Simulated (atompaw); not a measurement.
# PBEsol PAW (atompaw) dataset for Be (Z = 4), scalar-relativistic all-electron reference.

| Quantity | Value |
| --- | --- |
| Element | beryllium (Be) |
| Generator | atompaw 4.2.0.5 |
| Type | PAW |
| Functional | PBEsol |
| Relativity | scalar-relativistic |
| Frozen core | none |
| Valence charge | 4 |
| Reference configuration | 1s2 2s2 2p0 |
| Partial waves | 1s (bound): rc 0.45 bohr; 2s (bound): rc 0.80 bohr; 2p (bound, empty): rc 2.75 bohr; 2p channel at 0.55 Ry: rc 2.75 bohr |
| Local potential | ultrasoft scheme with l = 2 at 0 Ry, radius 2.05 bohr |
| Core correction | none |
| Augmentation charge | sinc compensation charge, radius 2.60 bohr; PAW radius 2.75 bohr; waves and projectors: custom rrkj gramschmidtortho |

**Question.** Does the generator finish with these settings?

**Answer.** Yes, a potential is produced.

**Question.** Estimate the cutoffs (Ry, on a coarse ladder) from which the occupation-weighted sum of valence levels, in a spherical-Bessel basis at the reference potential, stays within 10 and 1 mRy of its value at 400 Ry.

**Answer.** 230 Ry and 300 Ry.

**Question.** What does a ghost test show?

**Answer.** No extra level below or beside the all-electron valence levels (s, p, d, f tested).

**Question.** Is the overlap operator S = 1 + Σ q|β⟩⟨β| positive definite (Bessel basis up to 400 Ry)?

**Answer.** Yes: its lowest eigenvalue is 0.36 (s channel).

**Question.** Which valence shell sets the plane-wave cutoff?

**Answer.** 1s: its level needs 260 Ry to come within 1 mRy, against 140 Ry for 2s.

Cost: the atompaw run behind this needed 0.43 s (wall time) on one thread (processor not recorded).
